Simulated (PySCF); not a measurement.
C7H9NO.
Cartesian coordinates in Å at the PBE0-D3(BJ)/def2-SVP level; atoms count from 1:
```
atom  x, y, z in Å
C1     4.4204   -1.1193    1.0343
C2     3.1950   -1.0473    0.5530
C3     2.0091   -0.9856    0.0917
C4     0.7836   -0.9017   -0.3954
C5     0.1741    0.3579   -0.9426
N6    -1.0032    0.7495   -0.2076
C7    -2.2540    0.7117   -0.7568
C8    -3.3639    1.1235    0.1839
O9    -2.4518    0.3908   -1.9111
H10    5.0767   -0.2427    1.0521
H11    4.8208   -2.0588    1.4300
H12    0.1411   -1.7926   -0.3968
H13   -0.1667    0.1939   -1.9777
H14    0.9217    1.1669   -0.9504
H15   -0.9015    0.9729    0.7738
H16   -4.3247    0.9744   -0.3213
H17   -3.3409    0.5322    1.1122
H18   -3.2611    2.1853    0.4567
```

Linear response at wB97X-D/def2-SVPD (PySCF, frozen core in the response, non-relativistic). Isolated species at its PBE0-D3(BJ)/def2-SVP geometry (one conformer only).

Static isotropic polarisability: 112.74 au (16.71 Å³), principal values 70.2, 77.7, 190.3 au.

(1) What is the polarisability at 1064 nm and at the sodium D line?

(2) What is the isotropic C6 coefficient between two such molecules, C6 = (3/π)∫α(iω)² dω?

(3) Which effective excitation energy ω̄ makes London's formula C6 = (3/4)α²ω̄ exact here?

(4) The lowest 6 singlets have (eV, f): 4.10, 0.001; 5.26, 0.680; 5.71, 0.000; 5.77, 0.005; 6.07, 0.002; 6.70, 0.007. What share of the static polarisability do they carry in the sum over states α = Σ f/ω²?

(5) How anisotropic is the static polarisability, by Δα² = ½[(α1 − α2)² + (α2 − α3)² + (α3 − α1)²]?

(6) What n − 1 at the D line would an ideal gas of it have at 273.15 K and 1 atm (2.6868 × 10¹⁹ cm⁻³), by n − 1 = 2π·N·α′?

## Answers

(1) 114.67 au at 1064 nm (+1.7 %), 119.58 au at 589.3 nm (+6.1 %). The rise at 589.3 nm is 3.54 times that at 1064 nm; a pure ω² law gives 3.26. The lowest singlet lies at 302 nm, shorter than both wavelengths.

(2) 4240 au (Eh·bohr⁶) by a ten-point quadrature over imaginary frequencies, which is 2530 eV·Å⁶ or 244 J·nm⁶/mol.

(3) ω̄ = 4·C6/(3α²) = 0.445 Eh = 12.1 eV. A one-pole form α(ω) = α/(1 − ω²/ω̄²) fitted to the 1064 nm value gives 9.0 eV.

(4) 18.49 au, 16.4 % of α; the largest term, 18.20 au, is that of the state at 5.26 eV. Their oscillator strengths add up to 0.69. Higher states carry the rest.

(5) Δα = 116.6 au, or 1.03 of the isotropic value.

(6) 29.91 × 10⁻⁴, a formal value whether or not that pressure can be reached.

Hardware: an x86-64 server with one thread, on a shared host. Cost: 77 s of wall time. This is the whole response run at wB97X-D/def2-SVPD, SCF included.

wB97X-D is run here without its empirical dispersion term; that term would change no orbital, density or response property at a fixed geometry.
